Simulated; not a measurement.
Hs, configuration [Rn] 5f14 6d7 7s1 (not the ground configuration). Method: scalar-relativistic Kohn-Sham, PBE, spin-unpolarised, spherical densities, point nucleus; computed with a radial shooting solver on a logarithmic mesh with Libxc functionals.

Unscreened Slater integrals over Kohn-Sham orbitals (hartree).

| integral | value |
|---|---|
| F0(6d,6d) | 0.42517 |
| F2(6d,6d) | 0.21711 |
| F4(6d,6d) | 0.14206 |
| F0(6d,7s) | 0.35693 |
| G2(6d,7s) | 0.13657 |
| F0(6d,5f) | 0.54949 |
| F2(6d,5f) | 0.14953 |
| F4(6d,5f) | 0.072367 |
| G1(6d,5f) | 0.054377 |
| G3(6d,5f) | 0.046447 |
| G5(6d,5f) | 0.036739 |
| F0(6d,6p) | 0.51191 |
| F2(6d,6p) | 0.23398 |
| G1(6d,6p) | 0.25233 |
| G3(6d,6p) | 0.15744 |
| F0(7s,7s) | 0.32106 |
| F0(7s,5f) | 0.41344 |
| G3(7s,5f) | 0.016172 |
| F0(7s,6p) | 0.39640 |
| G1(7s,6p) | 0.042180 |
| F0(5f,5f) | 1.1276 |
| F2(5f,5f) | 0.57109 |
| F4(5f,5f) | 0.37881 |
| F6(5f,5f) | 0.28067 |
| F0(5f,6p) | 0.81176 |
| F2(5f,6p) | 0.33117 |
| G2(5f,6p) | 0.17185 |
| G4(5f,6p) | 0.13405 |
| F0(6p,6p) | 0.69347 |
| F2(6p,6p) | 0.37927 |

Derived for the open shells (J is the average intra-shell exchange parameter used in DFT+U). 6d: Racah B = F2/49 - 5 F4/441 = 0.002820 hartree, C = 35 F4/441 = 0.01127 hartree, C/B = 4.00, F4/F2 = 0.654, J = (F2 + F4)/14 = 0.02566 hartree.

The run behind this took 0.28 s of wall time on one thread (processor not recorded).
